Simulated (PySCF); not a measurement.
Species: C₅H₁₂OSi.
Z-matrix (Å and degrees, GFN2-xTB geometry), rows numbered from 1:
```
C 
C   1  1.3194
C   2  1.4947  1  124.32
C   3  1.5377  2  110.88  1  -115.84
C   4  1.5263  3  111.43  2   172.93
O   4  1.4020  3  108.61  2   -66.74
Si  6  1.6142  4  130.62  3   134.42
H   1  1.0766  2  122.13  3   179.19
H   1  1.0782  2  121.71  3    -1.44
H   2  1.0816  1  120.69  3  -178.32
H   3  1.0908  2  110.33  1     5.11
H   3  1.0928  2  109.71  1   125.28
H   4  1.0994  3  108.57  2    52.68
H   5  1.0875  4  109.69  3   179.93
H   5  1.0866  4  110.51  3   -59.79
H   5  1.0874  4  109.72  3    60.77
H   7  1.4671  6  111.29  4   -59.42
H   7  1.4674  6  112.07  4    60.97
H   7  1.4533  6   99.21  4  -179.34
```

Vertical excitations from PySCF (density fitting, frozen core in the response, grid level 2 and gas phase unless stated; continuum runs use non-equilibrium linear response for the excitations) on a GFN2-xTB geometry. Reference run:

```tsv
settings	S1, eV (f)	S2, eV (f)	S3, eV (f)	S4, eV (f)	S5, eV (f)	S6, eV (f)	T1, eV (Tamm–Dancoff)	mean α (au)
PBE0/def2-SVPD, full TDDFT, 6 singlets	6.63 (0.017)	7.08 (0.010)	7.17 (0.207)	7.37 (0.018)	7.52 (0.000)	7.53 (0.018)	4.45	91.2
```

**Question.** What do these settings give: (1) BLYP/cc-pVDZ, grid level 3, fitting basis def2-qzvpp-jkfit, full TDDFT, 3 singlets; (2) LC-wPBE/def2-SVPD, damping 0.1 at the start, DIIS from the seventh cycle, TDA, 12 singlets?

**Answer.** 
```tsv
settings	S1, eV (f)	S2, eV (f)	S3, eV (f)	S4, eV (f)	S5, eV (f)	S6, eV (f)	T1, eV (Tamm–Dancoff)	mean α (au)
BLYP/cc-pVDZ, grid level 3, fitting basis def2-qzvpp-jkfit, full TDDFT, 3 singlets	5.82 (0.015)	6.00 (0.006)	6.46 (0.030)	–	–	–	–	83.1
LC-wPBE/def2-SVPD, damping 0.1 at the start, DIIS from the seventh cycle, TDA, 12 singlets	7.54 (0.005)	8.02 (0.466)	8.09 (0.081)	8.25 (0.020)	8.28 (0.143)	8.63 (0.004)	–	88.4
```

(1) S1 moves by -0.81 eV; functional and basis change together, so the shift can't be laid on one. (2) S1 moves by +0.91 eV; functional and response scheme change together, so the shift can't be laid on one. States are counted by energy in each run and needn't keep their character from row to row.

**Question.** Give the leading configurations of S1 (H = HOMO, L = LUMO) and the HOMO–LUMO gap of each run.

**Answer.** 
```
                                                                                  settings          S1 configurations (weight)  S1 (eV)  orbital gap (eV)  S1 − gap (eV)
                                                    PBE0/def2-SVPD, full TDDFT, 6 singlets    H→L 0.67, H−1→L 0.16, H→L+1 0.13     6.63              7.57          -0.94
        BLYP/cc-pVDZ, grid level 3, fitting basis def2-qzvpp-jkfit, full TDDFT, 3 singlets    H→L 0.51, H→L+1 0.35, H−1→L 0.13     5.82              5.54          +0.28
LC-wPBE/def2-SVPD, damping 0.1 at the start, DIIS from the seventh cycle, TDA, 12 singlets  H−1→L 0.36, H→L 0.22, H−1→L+1 0.13     7.54             12.38          -4.84
```

One conformer stands for the species.

Cost: 3 timed runs behind this (inputs of 19 atoms) took 35 to 78 s of wall time each, on one thread of Arm Neoverse V2. For example: TDDFT BLYP/cc-pVDZ, 35 s; TDDFT PBE0/def2-SVPD, 48 s. This isn't a like-for-like benchmark. The hosts were shared with other jobs.
